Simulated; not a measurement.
An input meant for RuCp(CO)2(CN) (C₈H₅NO₂Ru) (charge 0, singlet; atoms displaced at random, 0.15 Å in each coordinate).

```yaml
crystal:
  periodic: [false, false, false]
  atoms:
    - {symbol: Ru, position_ang: [-0.015598, -0.108926, -0.814088]}
    - {symbol: C, position_ang: [0.726327, -1.049481, 1.051433]}
    - {symbol: C, position_ang: [-0.705253, -1.056055, 1.420351]}
    - {symbol: C, position_ang: [-0.964369, 0.289416, 1.252629]}
    - {symbol: C, position_ang: [0.030760, 1.282530, 1.239967]}
    - {symbol: C, position_ang: [1.206132, 0.418996, 1.242796]}
    - {symbol: H, position_ang: [1.324544, -1.749103, 1.364094]}
    - {symbol: H, position_ang: [-1.324281, -1.831459, 1.253315]}
    - {symbol: H, position_ang: [-2.232324, 0.812387, 1.270589]}
    - {symbol: H, position_ang: [0.064896, 2.274021, 1.144299]}
    - {symbol: H, position_ang: [2.487105, 0.867786, 1.233451]}
    - {symbol: C, position_ang: [1.485827, 0.023070, -1.837199]}
    - {symbol: O, position_ang: [2.516339, -0.349877, -2.336630]}
    - {symbol: C, position_ang: [-0.636742, 1.520353, -1.493873]}
    - {symbol: O, position_ang: [-1.255225, 2.486893, -2.313388]}
    - {symbol: C, position_ang: [-0.801093, -1.288044, -1.772304]}
    - {symbol: N, position_ang: [-1.333569, -2.407547, -2.153953]}
basis:
  gaussian: {orbitals: STO-3G, nuclear_model: gaussian}
magnetization: {spin_polarized: true, initial_magnetization: 8}
hamiltonian: {xc: {name: PBE0-DH}}
scf: {omitted_lower_state_checks: [starts]}
```

```sh
$ dft run in.yaml --threads 4 --pin off --events-out ev --progress --plain --max-ram 6963MiB
```

It prints (some lines left out):

```
Functional definition: PBE0-DH
1205 factors; integrals over basis functions are off by at most 3.9e-4 eV
mean field evaluation 1: about -133440.7457 eV, gradient 4.5e1 eV
mean field evaluation 2: about -133440.8847 eV, gradient 4.5e1 eV
mean field evaluation 4: about -133448.9468 eV, gradient 2.4e1 eV
mean field evaluation 8: about -133454.6472 eV, gradient 6.3e0 eV
mean field evaluation 16: about -133456.0456 eV, gradient 6.0e-1 eV
mean field evaluation 32: about -133456.2289 eV, gradient 9.0e-2 eV
mean field -133456.22992719 eV, -4904.4259899427 hartree, gradient 2.2e-7 eV, S^2 20.330826; 0 other end points of the search recorded, 0 dependent functions left out
25 core orbitals not correlated: weight in the atoms' cores, before any rotation towards them, 1.000 or more for the frozen orbitals, at most 0.000 for the correlated occupied ones
reference -133456.22994147 eV, -4904.4259904673 hartree; 39, 31 occupied and 23, 31 virtual orbitals, 1205 factors
second order -27.94817384 eV of doubles, -0.00000000 eV of singles
Total energy: -133459.72346320 eV, -4904.5543750229 hartree
Checks for a lower state left out: starts
```

In this input the spin is set far too high (8 unpaired electrons typed, 0 in the singlet as meant). The run converged. The result belongs to that input, not to the species as meant.

Correlated methods freeze 25 core orbitals; core or outer-core shells of Ru are correlated, in sets that lack core-valence functions. The charge 0 multiplicity 9 is spin-contaminated (final ⟨S²⟩ up to 20.33, 20.00 for a pure state).

Time and hardware: the run behind this (17 atoms in its input) took 17 s on 4 threads of Intel Xeon at 2.6 GHz. The host was shared, so the time is rough. The program was a development build.
